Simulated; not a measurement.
Saddle point of CH$_{7}$FOSi, closed shell (CH₆OSi ([CH3][O][SiH3]) + HF → SiH₃F ([F][SiH3]) + CH₄O ([CH3][OH]); bonds formed: Si1–F8, O2–H7; bonds broken: Si1–O2, H7–F8), PBE0-D4/def2-TZVP structure:

```json
{"atom": "Si1", "x (Å)": "-0.6788", "y (Å)": "0.2892", "z (Å)": "1.0957"}
{"atom": "O2", "x (Å)": "0.6826", "y (Å)": "0.0750", "z (Å)": "-0.0661"}
{"atom": "C3", "x (Å)": "0.6251", "y (Å)": "-0.7837", "z (Å)": "-1.1984"}
{"atom": "H4", "x (Å)": "-0.2989", "y (Å)": "0.6735", "z (Å)": "2.4697"}
{"atom": "H5", "x (Å)": "-1.9741", "y (Å)": "0.7414", "z (Å)": "0.5384"}
{"atom": "H6", "x (Å)": "-0.8884", "y (Å)": "-1.2008", "z (Å)": "1.2024"}
{"atom": "H7", "x (Å)": "0.6604", "y (Å)": "1.1748", "z (Å)": "-0.1320"}
{"atom": "F8", "x (Å)": "0.0284", "y (Å)": "2.0505", "z (Å)": "0.5198"}
{"atom": "H9", "x (Å)": "1.6293", "y (Å)": "-0.8795", "z (Å)": "-1.6090"}
{"atom": "H10", "x (Å)": "0.2673", "y (Å)": "-1.7580", "z (Å)": "-0.8658"}
{"atom": "H11", "x (Å)": "-0.0529", "y (Å)": "-0.3826", "z (Å)": "-1.9547"}
```

Energies are electronic, without zero-point energy. Barriers and step energies count from the start structure reached by relaxing down the imaginary mode; all methods use the PBE0-D4 structures, on which another method's saddle can fall below an end. Program: an electronic-structure code. Basis: def2-TZVPP, with def2-QZVPP for the basis limit. Cores are frozen in the correlated methods. B3LYP uses VWN-RPA correlation. Extrapolation: Hartree–Fock as exp(−7.88 √X), correlation as X^−2.97.

| method | barrier (kJ/mol) | step energy (kJ/mol) |
| --- | --- | --- |
| SPW92 | 48.4 | -7.8 |
| PBE-D4 | 75.6 | -17.1 |
| BLYP-D4 | 89.0 | -18.6 |
| r2SCAN-D4 | ? | -21.9 |
| B97M-V | 92.0 | -28.1 |
| PBE0-D4 | 87.2 | -17.2 |
| B3LYP-D4 | 95.9 | -18.8 |
| r2SCAN0-D4 | 90.0 | -20.5 |
| BHLYP-D4 | 107.2 | -20.7 |
| CAM-B3LYP-D4 | ? | -19.0 |
| wB97X-V | 90.7 | -22.0 |
| wB97M-V | ? | -22.8 |
| B2PLYP | 97.7 | -19.6 |
| PBE-QIDH | 94.2 | -16.8 |
| RPA on PBE | 97.1 | -21.1 |
| HF | 142.4 | -29.2 |
| MP2 | 96.2 | -15.4 |
| CCSD | 106.2 | -20.2 |
| CCSD(T) | 99.1 | -18.4 |

(1) Fill in the withheld barriers. (An estimate is asked for; the value comes from the calculation.)

The T1 diagnostic stays at or below 0.012.

Results:

(1) Computed: CAM-B3LYP-D4 92.2; r2SCAN-D4 81.3; wB97M-V 87.3 kJ/mol. Each is the energy of the saddle less that of the start structure, by the same method.

For comparison, the barrier by CCSD(T) at an estimated basis limit (MP2 extrapolated from triple and quadruple zeta, plus CCSD(T) − MP2 in triple zeta) is 98.6 kJ/mol.

Steps of this kind, hydrogen fluoride cutting a network bond, underlie vapour etching and the fluorination step of atomic layer etching.

Labels in which every atom is bracketed show which atoms are joined, not bond orders.

For scale, one of the runs: CCSD(T)/def2-TZVPP, 233 basis functions (an equivalent command: `dft run in.yaml --threads 4`). The run took 42 s on 4 CPU threads (shared host), with 4.2 GiB of host memory at its peak.
